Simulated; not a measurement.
H2BS, SMILES `B[S+]` (charge 1, multiplicity 3).

Z-matrix (Å, degrees):
```
B
H 1 1.1881
H 1 1.1881 2 127.97
S 1 1.8776 2 116.02 3 -180.00
```
Charge +1, spin multiplicity 3.

Q: Give the CASSCF energy (equal to the ROHF energy for this triplet), the corrected energy and the weight of the reference for frozen-core fic-MRCISD+Q@CASSCF(2e,2o)/cc-pVTZ // B3LYP-D3(BJ)/def2-TZVP.

A: 
```yaml
CASSCF energy: -423.0490 Ha
corrected_energy: -423.3038 Ha
weight_of_the_reference: 0.906
```
